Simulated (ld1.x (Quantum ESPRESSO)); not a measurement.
## How hard is this lanthanum (La) PAW potential?

lanthanum, PAW, made with ld1.x (Quantum ESPRESSO) 7.5 (LDA (PZ), scalar-relativistic). Core [Kr] 4d10, reference 4f0 5s2 5p6 5d1 6s2 6p0. Waves: 5s (bound): rcut 2.30, rcutus 2.95 bohr; 6s (bound): rcut 2.30, rcutus 2.95 bohr; 5p (bound): rcut 2.95, rcutus 3.65 bohr; 6p (bound, empty): rcut 2.95, rcutus 3.65 bohr; 5d (bound): rcut 2.30, rcutus 2.50 bohr; 5d channel at 3.65 Ry: rcut 2.30, rcutus 2.50 bohr; 4f (bound, empty): rcut 1.80, rcutus 2.00 bohr; 4f channel at 0.45 Ry: rcut 1.80, rcutus 2.00 bohr. Local part: all-electron potential smoothed inside 3.40 bohr (lloc = -2). Core correction: Bessel-smoothed model core inside 1.20 bohr. Augmentation charge: BG, radius 2.00 bohr.

The pseudo-atom Hamiltonian at the reference potential is diagonalised in spherical Bessel functions j_l(qr) that vanish at 20 bohr, with q² up to the cutoff. All-electron valence levels (Ry): 5s -2.8712, 6s -0.2806, 5p -1.6519, 6p -0.1039, 5d -0.2358, 4f -0.3367.

**Question.** How do the lowest levels (Ry) of each channel move with the cutoff, and are there ghosts?

**Answer.**

| cutoff (Ry) | s #1 | s #2 | s #3 | p #1 | p #2 | d #1 | d #2 | f #1 | Σ f·Δε (mRy) |
| --- | --- | --- | --- | --- | --- | --- | --- | --- | --- |
| 8 | -2.8709 | -0.2710 | 0.0047 | -1.6517 | -0.0927 | -0.2175 | 0.0430 | 0.0909 | 39.2 |
| 10 | -2.8710 | -0.2788 | 0.0032 | -1.6518 | -0.1028 | -0.2283 | 0.0421 | 0.0899 | 11.9 |
| 12 | -2.8712 | -0.2804 | 0.0029 | -1.6519 | -0.1032 | -0.2332 | 0.0417 | 0.0454 | 3.4 |
| 18 | -2.8712 | -0.2806 | 0.0028 | -1.6519 | -0.1038 | -0.2357 | 0.0414 | -0.2328 | 0.3 |
| 21 | -2.8712 | -0.2806 | 0.0028 | -1.6519 | -0.1039 | -0.2357 | 0.0413 | -0.2827 | 0.2 |
| 25 | -2.8712 | -0.2806 | 0.0028 | -1.6519 | -0.1039 | -0.2357 | 0.0413 | -0.3199 | 0.1 |
| 400 | -2.8712 | -0.2806 | 0.0028 | -1.6519 | -0.1039 | -0.2358 | 0.0413 | -0.3367 | 0.0 |

Result: no extra level below or beside the all-electron valence levels (s, p, d, f tested); 10 mRy is reached at 12 Ry and 1 mRy at 18 Ry.

The cutoffs count occupied waves only; the empty 4f level needs 30 Ry at the loose tolerance. Test run stopped at test 2 of 9 (negative rho).

Time and hardware: the run behind this took 2.1 s (wall time) on one thread (processor not recorded).
